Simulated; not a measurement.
A set of 12 reactions (group exchange), with CCSD(T)/CBS values in kJ/mol:

```json
{"reaction": "`N[AsH][GaH2]` + `CB[SiH3]` → `C[B]([SiH3])[GaH2]` + `N[AsH2]`", "ΔE": "55.7"}
{"reaction": "`C=CCCCCCCCC` + `CCCC` → `CCCC(C)CC` + `C=CCCCCC`", "ΔE": "-2.4"}
{"reaction": "`N[CH](F)[InH2]` + `[CH3][Zn][CH2]S` → `[CH3][Zn][CH2][InH2]` + `NC(F)S`", "ΔE": "-41.9"}
{"reaction": "`N[AsH][GaH2]` + `CC` → `CC[AsH]N` + `[GaH3]`", "ΔE": "75.0"}
{"reaction": "`[CH3][GeH]([F])[InH2]` + `OBF` → `O[B](F)[InH2]` + `[CH3][GeH2][F]`", "ΔE": "67.0"}
{"reaction": "`C[O][W](=[NH])(=[NH])[F]` + `C=NC(C)F` → `[CH3][W](=[NH])(=[NH])[F]` + `C=NC(F)OC`", "ΔE": "119.2"}
{"reaction": "`N[Si](N)(O)[SiH3]` + `B1OCO1` → `[SiH3]B1OCO1` + `N[SiH](N)O`", "ΔE": "8.0"}
{"reaction": "`CC(=O)OC(C)(C)C` + `C[SiH](C)[AlH2]` → `C[Si](C)(C)[AlH2]` + `CC(=O)OC(C)C`", "ΔE": "-32.7"}
{"reaction": "`N[SiH2][SiH](O)O` + `CS[SiH3]` → `N[SiH2]CS[SiH3]` + `O[SiH2]O`", "ΔE": "-18.1"}
{"reaction": "`CC(F)SS` + `BN[SiH3]` → `CBN[SiH3]` + `FCSS`", "ΔE": "-24.8"}
{"reaction": "`B[SiH](F)[SiH2][SiH3]` + CH₃NH₂ → `NC[SiH2][SiH3]` + `B[SiH2]F`", "ΔE": "22.2"}
{"reaction": "`[SiH3][SiH]([SiH3])[SiH3]` + `C=O` → `O=C[SiH]([SiH3])[SiH3]` + SiH₄", "ΔE": "29.2"}
```

Calculated with an electronic-structure code (gas phase, PBE0-D4/def2-TZVP geometries, no zero-point term in ΔE). CCSD(T)/CBS adds triple-zeta CCSD(T) − MP2 to the extrapolated MP2 energy (def2 sets, frozen cores). This one scheme is used for every species. DFT in def2-TZVPP. B3LYP here is the variant with VWN-RPA as its local correlation; programs differ in this. Elements past krypton have def2 core potentials. For As, Ga, Ge, In, W outer-core shells are correlated without core-valence functions, which leaves a few kJ/mol of doubt a bond. Scalar relativity is left out up to krypton. One conformer a species, not always the lowest.

**Question.** Give the mean, mean absolute and largest difference (level minus CCSD(T)/CBS, kJ/mol) for: PBE-D4, r2SCAN-D4, ωB97X-V, ωB97M-V, B2PLYP, B3LYP, HF/def2-TZVPP, MP2/def2-TZVPP, SCS-MP2/def2-TZVPP, CCSD/def2-TZVPP, CCSD(T)/def2-TZVPP, MP2/def2-QZVPP, HF/CBS(def2), CCSD/CBS(def2). (An estimate is asked.)

**Answer.** Computed: 
```tsv
level	mean	mean absolute	largest
PBE-D4	3.9	6.0	17.1
r2SCAN-D4	1.7	3.5	8.1
ωB97X-V	0.2	2.2	6.1
ωB97M-V	-1.4	2.5	-5.6
B2PLYP	0.5	3.3	6.5
B3LYP	1.9	5.6	8.7
HF/def2-TZVPP	-0.9	5.1	-10.9
MP2/def2-TZVPP	-2.1	3.3	-7.7
SCS-MP2/def2-TZVPP	-2.2	3.6	-8.0
CCSD/def2-TZVPP	-1.5	1.8	-4.7
CCSD(T)/def2-TZVPP	-1.3	1.7	-4.7
MP2/def2-QZVPP	-1.5	3.0	-8.2
HF/CBS(def2)	-1.4	5.4	-11.6
CCSD/CBS(def2)	-0.2	0.9	-1.9
```

The largest T1 diagnostic in the set is 0.020, for `[CH3][W](=[NH])(=[NH])[F]` (customary mark 0.02).

CCSD(T)/CBS is a level of theory with its own doubt, and the functionals carry their triple-zeta basis error, so these figures describe this set and don't rank the functionals.

Wall times of runs on species here (4 to 30 atoms): PBE-D4/def2-TZVPP single point (47 runs), 0.4 to 4.8 s each on 2 to 4 threads, plus one NVIDIA H100 GPU for 7 of the runs; r2SCAN-D4/def2-TZVPP single point (47 runs), 0.75 to 8.5 s each on 2 to 4 threads, plus one NVIDIA H100 GPU for 7 of the runs; B97M-V/def2-TZVPP single point (40 runs), 1.1 to 16 s each on 2 to 4 threads, plus one NVIDIA H100 GPU for 5 of the runs; MP2/def2-QZVPP single point (40 runs), 3.1 to 55 s each on 2 to 4 threads, plus one NVIDIA H100 GPU for 8 of the runs; CCSD(T)/def2-QZVPP single point (5 runs), 7 s to 4.8 min each on 2 threads; PBE0-D4/def2-TZVP vibrational analysis (35 runs), 4 s to 5.8 min each on 2 to 4 threads. They ran on various AMD EPYC, Arm Neoverse and Intel Xeon processors (where recorded). Some hosts and some GPUs were shared with other jobs. The program was a development build.
